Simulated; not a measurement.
Results of a calculation; reference values are marked as such.
Species: No VIII. Configuration: [Rn] 5f9 (the NIST ground configuration).

Code: a radial shooting solver on a logarithmic mesh with Libxc functionals. Model: scalar-relativistic Kohn-Sham, BLYP, spin-polarised, spherical densities, finite nucleus; open shells are filled with parallel spins first (spin-orbit coupling, left out, can overturn this in heavy ions); Fermi nuclear charge, rms radius 5.9 fm (estimated from 0.836 A^(1/3) + 0.57 fm).

Energy parts (eV):
part                       energy
total                  -994051.26
kinetic                1228567.46
electron-nucleus      -2560890.24
Hartree                 353739.47
exchange-correlation    -15467.95

Orbitals (lengths in bohr, moments of r in powers of bohr):
| orbital | occ. | eigenvalue (eV) | <r^2> |
|---|---|---|---|
| 1s down | 1 | -150063.8 | 0.0001927 |
| 1s up | 1 | -150063.8 | 0.0001927 |
| 2s up | 1 | -29331.18 | 0.002838 |
| 2s down | 1 | -29331.14 | 0.002838 |
| 2p up | 3 | -23374.80 | 0.002706 |
| 2p down | 3 | -23374.76 | 0.002706 |
| 3s up | 1 | -7725.745 | 0.01824 |
| 3s down | 1 | -7724.790 | 0.01824 |
| 3p up | 3 | -6109.949 | 0.02052 |
| 3p down | 3 | -6108.922 | 0.02051 |
| 3d up | 5 | -4926.127 | 0.01727 |
| 3d down | 5 | -4925.308 | 0.01727 |
| 4s up | 1 | -2163.264 | 0.08239 |
| 4s down | 1 | -2162.658 | 0.08241 |
| 4p up | 3 | -1637.663 | 0.09937 |
| 4p down | 3 | -1637.162 | 0.09936 |
| 4d up | 5 | -1186.575 | 0.1073 |
| 4d down | 5 | -1186.008 | 0.1072 |
| 4f up | 7 | -736.6439 | 0.1004 |
| 4f down | 7 | -735.7356 | 0.1004 |
| 5s up | 1 | -588.8829 | 0.3313 |
| 5s down | 1 | -586.1029 | 0.3303 |
| 5p up | 3 | -418.5478 | 0.4283 |
| 5p down | 3 | -415.0923 | 0.4271 |
| 5d up | 5 | -261.0934 | 0.5630 |
| 5d down | 5 | -257.2783 | 0.5626 |
| 6s up | 1 | -166.1784 | 1.416 |
| 6s down | 1 | -163.3587 | 1.434 |
| 6p up | 3 | -120.0141 | 2.031 |
| 6p down | 3 | -118.0552 | 2.066 |
| 5f up | 7 | -114.2643 | 0.9392 |
| 5f down | 2 | -110.6191 | 0.9565 |
| 6d up | 0 | -78.0459 | 3.323 |
| 6d down | 0 | -76.9829 | 3.397 |
| 7s up | 0 | -70.2051 | 5.623 |
| 7s down | 0 | -69.6242 | 5.699 |

The highest occupied level is 5f down at -110.62 eV. The electron density at the nucleus is 1.637e+07 e/bohr^3 (large components only). For comparison, the ionisation energy in NIST's Atomic Spectra Database is 119 eV (theoretical). In exact Kohn-Sham theory the highest level is minus the ionisation energy, but local and semilocal functionals leave it too shallow, through self-interaction and a potential that decays too fast; potentials with the right tail come closer. The spin density at the nucleus is -26.2 e/bohr^3 (1s 0.1, 2s -5.8, 3s -39.5, 4s 36.6, 5s -117.9, 6s 100.3). Spin moment in Bohr magnetons: 5. The density falls to 0.001 e/bohr^3 at r = 2.81 bohr.

Time and hardware: the run behind this took 0.44 s (wall time) on one thread (processor not recorded).
